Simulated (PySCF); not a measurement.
Isomers of C10H12O, mass 148.089 u with the commonest isotopes. Method: PBE0/pcSseg-1 in PySCF (dipole) on a GFN2-xTB geometry, gas phase. One conformer each, none proved a minimum here; rigid rotors.

**Question.** Order these by rotational constant A, largest first.
A. `[CH3:1][O:2][c:3]1[cH:4][cH:5][cH:6][c:7]2[c:8]1[CH2:9][CH2:10][CH2:11]2` with C1–O2–C3–C4 1°, C7–C8–C9–C10 -16°, C8–C9–C10–C11 25°, C9–C10–C11–C7 -25°, C6–C7–C11–C10 -164°
B. `[CH3:1][O:2][c:3]1[c:4]([CH3:5])[cH:6][cH:7][c:8]2[c:9]1[CH2:10][CH2:11]2` with C1–O2–C3–C4 180°
C. `[CH2:1]=[C:2]([CH3:3])[c:4]1[cH:5][cH:6][c:7]([O:8][CH3:9])[cH:10][cH:11]1` with C1–C2–C4–C5 34°, C6–C7–O8–C9 1°
D. `[CH3:1][CH2:2][c:3]1[cH:4][c:5]([CH3:6])[cH:7][cH:8][c:9]1[CH:10]=[O:11]` with C1–C2–C3–C4 96°, C8–C9–C10–O11 -176°
E. `[CH3:1][CH:2]([CH3:3])[O:4][CH:5]1[c:6]2[cH:7][cH:8][cH:9][cH:10][c:11]21` with C1–C2–O4–C5 86°, C2–O4–C5–C6 -40°

**Answer.** C (3291 MHz), E (2250 MHz), D (1916 MHz), A (1844 MHz), B (1496 MHz).

**Question.** Order these by radius of gyration √(Σ m r²/M), largest first.
A. `[CH3:1][CH:2]([CH3:3])[O:4][CH:5]1[c:6]2[cH:7][cH:8][cH:9][cH:10][c:11]21` with C1–C2–O4–C5 86°, C2–O4–C5–C6 -40°
B. `[CH3:1][O:2][c:3]1[cH:4][cH:5][cH:6][c:7]2[c:8]1[CH2:9][CH2:10][CH2:11]2` with C1–O2–C3–C4 1°, C7–C8–C9–C10 -16°, C8–C9–C10–C11 25°, C9–C10–C11–C7 -25°, C6–C7–C11–C10 -164°
C. `[CH2:1]=[C:2]([CH3:3])[c:4]1[cH:5][cH:6][c:7]([O:8][CH3:9])[cH:10][cH:11]1` with C1–C2–C4–C5 34°, C6–C7–O8–C9 1° (p-isopropenylanisole)
D. `[CH3:1][CH2:2][c:3]1[cH:4][c:5]([CH3:6])[cH:7][cH:8][c:9]1[CH:10]=[O:11]` with C1–C2–C3–C4 96°, C8–C9–C10–O11 -176°
E. `[OH:1][C@@H:2]1[CH2:3][CH2:4][c:5]2[cH:6][cH:7][cH:8][cH:9][c:10]2[CH2:11]1` with H–O1–C2–C3 67°, O1–C2–C3–C4 -61°, C2–C3–C4–C5 -48°, C3–C4–C5–C6 -163°, C9–C10–C11–C2 -163° (1,2,3,4-tetrahydro-2-naphthol)

**Answer.** C (2.626 Å), D (2.398 Å), A (2.360 Å), B (2.302 Å), E (2.249 Å).

**Question.** Order these by dipole moment, smallest first.
A. `[CH3:1][CH:2]([CH3:3])[O:4][CH:5]1[c:6]2[cH:7][cH:8][cH:9][cH:10][c:11]21` with C1–C2–O4–C5 86°, C2–O4–C5–C6 -40°
B. `[OH:1][C@@H:2]1[CH2:3][CH2:4][c:5]2[cH:6][cH:7][cH:8][cH:9][c:10]2[CH2:11]1` with H–O1–C2–C3 67°, O1–C2–C3–C4 -61°, C2–C3–C4–C5 -48°, C3–C4–C5–C6 -163°, C9–C10–C11–C2 -163°
C. `[CH3:1][CH2:2][c:3]1[cH:4][c:5]([CH3:6])[cH:7][cH:8][c:9]1[CH:10]=[O:11]` with C1–C2–C3–C4 96°, C8–C9–C10–O11 -176°
D. `[CH3:1][O:2][c:3]1[cH:4][cH:5][cH:6][c:7]2[c:8]1[CH2:9][CH2:10][CH2:11]2` with C1–O2–C3–C4 1°, C7–C8–C9–C10 -16°, C8–C9–C10–C11 25°, C9–C10–C11–C7 -25°, C6–C7–C11–C10 -164°
E. `[CH2:1]=[C:2]([CH3:3])[c:4]1[cH:5][cH:6][c:7]([O:8][CH3:9])[cH:10][cH:11]1` with C1–C2–C4–C5 34°, C6–C7–O8–C9 1°

**Answer.** D (0.93 D), E (1.25 D), B (1.42 D), A (1.68 D), C (3.60 D).

```csv
SMILES,point group,Ia (u·Å²),Ib (u·Å²),Ic (u·Å²),κ,μa (D),μb (D),μc (D)
CC(C)OC1c2ccccc21,C1,224.64,693.60,731.82,-0.95,0.95,0.33,1.35
COc1cccc2c1CCC2,C1,274.06,518.40,776.56,-0.46,0.92,0.05,0.03
CCc1cc(C)ccc1C=O,C1,263.76,611.02,827.97,-0.67,3.59,0.18,0.27
O[C@@H]1CCc2ccccc2C1,C1,220.84,575.50,702.28,-0.80,1.00,0.52,0.87
C=C(C)c1ccc(OC)cc1,C1,153.58,881.93,1006.62,-0.95,0.85,0.83,0.41
COc1c(C)ccc2c1CC2,–,337.76,420.69,745.80,0.28,0.76,1.52,0.00
```

Timing: 6 timed runs behind this (PBE0/pcSseg-1 NMR shielding; inputs of 23 atoms) took 45 s to 2.4 min of wall time each (median 71 s), on one thread of Arm Neoverse V1 or Arm Neoverse V2 (where recorded). Some hosts were shared with other jobs.
